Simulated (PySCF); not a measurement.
Compound: Cu(SMe2)Br, C2H6BrCuS (singlet state).
Z-matrix (Å and degrees, PBE0-D3(BJ)/def2-SVP geometry), rows numbered from 1:
```
Cu
S   1  2.2018
C   2  1.8081  1  104.65
C   2  1.8089  1  102.79  3  -105.01
H   3  1.0982  2  111.12  1   -49.25
H   3  1.0992  2  109.50  1  -171.76
H   3  1.0980  2  106.91  1    70.02
H   4  1.0983  2  111.03  1    50.84
H   4  1.0992  2  109.66  1   173.49
H   4  1.0980  2  106.81  1   -68.24
Br  1  2.2216  2  176.38  3    72.47
```

Method used: TDDFT wB97X-D/def2-SVPD, vertical, gas phase, core orbitals frozen in the response (PySCF). Relativistic effects, spin–orbit coupling among them, are left out although an element past zinc is present.

Kohn–Sham orbitals with the atoms that hold most of them (Löwdin shares over 4%, at most four atoms; ? is withheld):

```
orbital  ε (eV)                             atoms
 LUMO+2    1.45   S2 40%, Cu1 32%, Br11 7%, C4 5%
 LUMO+1    0.96    S2 39%, Cu1 24%, C4 10%, C3 7%
   LUMO    0.94   Cu1 38%, S2 22%, C3 9%, Br11 7%
   HOMO       ?                                 ?
 HOMO-1   -8.44                                 ?
 HOMO-2   -9.07          Cu1 57%, Br11 35%, S2 6%
 HOMO-3   -9.87  S2 32%, Br11 30%, Cu1 24%, C3 5%
```

Problem. Which atoms hold the HOMO-1, and with what shares?

Solution. Br11 (bonded to Cu) 82%; Cu1 (bonded to Br and S) 17%.

Problem. Which atoms hold the HOMO, and with what shares?

Solution. Br11 (bonded to Cu) 80%; Cu1 (bonded to Br and S) 18%.

Problem. What is the HOMO energy, and the HOMO–LUMO gap?

Solution. ε(HOMO) = -8.41 eV; the gap is 9.35 eV (0.3436 hartree).

Problem. How does S1 compare with the orbital gap of 9.35 eV?

Solution. S1 is at 5.23 eV (f = 0.023), 4.12 eV below the gap, made of HOMO→LUMO (57%), HOMO→LUMO+3 (16%). 

Next come S2 at 5.25 eV (f 0.0030), HOMO→LUMO+1 (46%), HOMO-1→LUMO (9%), HOMO-2→LUMO+1 (9%); S3 at 5.31 eV (f 0.016), HOMO-1→LUMO (37%), HOMO→LUMO+1 (16%), HOMO-1→LUMO+3 (13%); S4 at 5.48 eV (f 0.026), HOMO-1→LUMO+1 (46%), HOMO-1→LUMO (12%); S5 at 5.49 eV (f 0.045), HOMO-2→LUMO+1 (48%), HOMO-2→LUMO (17%).

Orbitals of the list HOMO-3 to LUMO+2 that lie within 0.01 eV of each other are written together with a slash and their weights summed (≥ marks a lower bound); for degenerate orbitals outside that list single weights are arbitrary.

Hardware: an Intel Xeon at 2.70 GHz with one thread, shared host. Cost: 81 s wall (grids of density and orbitals included), 0.90 GiB resident at most.
